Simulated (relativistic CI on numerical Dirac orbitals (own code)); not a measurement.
Computed by Dirac-Coulomb-Breit CI, orbitals from a KLI potential per configuration, model QED (radiative potential, 1s self-energy scaled to tabulated hydrogen-like ionisation energies up to Z = 110 and extrapolated), unscaled Slater integrals (own radial code, finite nucleus).

CI space (outside the closed core [Ar] 3d10): 4s²4p⁶4d², 4s²4p⁶4d4f, 4s²4p⁵4d³, 4s²4p⁵4d²4f, 4s4p⁶4d³, 4s4p⁶4d²4f, 4s²4p⁶4f5s, 4s²4p⁶4d5s, 4s²4p⁶4d5p, 4s²4p⁵4d²5s, 4s²4p⁶4d5d, 4s²4p⁶4d5f, 4s²4p⁶5s5p, 4s²4p⁶4d5g, 4s²4p⁶4d6s, 4s²4p⁶4d7s, 4s²4p⁶4f², 4s²4p⁵4f³, 4s4p⁶4f³, 4p⁶4d⁴, 4p⁵4d⁵, 4p⁵4d⁴4f, 4s²4p⁶4f5p, 4s²4p⁵4f²5p, 4s4p⁶4f²5p, 4s²4p⁶5s², 4s²4p⁵4f5s², 4s4p⁶4f5s², 4s²4p⁶5p², 4s²4p⁵4f5p², 4s4p⁶4f5p², 4s4p⁶4d5s², 4s4p⁵4d4f5s², 4p⁶4d4f5s², 4p⁶4d²5s², 4p⁵4d³5s², 4p⁵4d²4f5s². Double excitations out of closed p, d and f shells are left out; levels of such configurations are missing from the list, as are those of other unlisted configurations, and high levels can miss mixing partners. These lack a partner that the ground configuration has and come out too high: 4s²4p⁵4d²5s.

At this charge energies of transitions that change n are usually good to better than 1 %, and those within a shell (Δn = 0) to a few per cent.

Outline of the computed level scheme of Lv LXXIX. Lowest level of each configuration: 4s²4p⁶4d² ³F2 at 0.000 eV; 4s²4p⁵4d³ ³D°2 at 329.112 eV; 4s²4p⁶4d4f ³H°4 at 565.210 eV.

Some strong electric-dipole decays among the lowest 45 levels: 4s²4p⁶4d4f ³G°3 → 4s²4p⁶4d² ³F2 (1.3e+13 s⁻¹); 4s²4p⁶4d4f ³D°1 → 4s²4p⁶4d² ³P0 (9.9e+12 s⁻¹); 4s²4p⁶4d4f ³F°2 → 4s²4p⁶4d² ³F2 (8.5e+12 s⁻¹); 4s²4p⁵4d³ ³D°1 → 4s²4p⁶4d² ³F2 (5.7e+12 s⁻¹); 4s²4p⁶4d4f ³D°1 → 4s²4p⁶4d² ³F2 (1.3e+12 s⁻¹); 4s²4p⁵4d³ ³F°2 → 4s²4p⁶4d² ³F2 (1.1e+12 s⁻¹); 4s²4p⁵4d³ ³G°3 → 4s²4p⁶4d² ³F2 (8.6e+11 s⁻¹); 4s²4p⁵4d³ ³D°1 → 4s²4p⁶4d² ³P0 (7.6e+11 s⁻¹).

LS names give the leading component of a level, which can be under half, so a name can repeat, a term be missing and a line seem to break the LS rules.

The calculation behind this took 8.7 s on one thread of Intel Xeon Platinum 8375C (Ice Lake). The host was shared with other jobs.
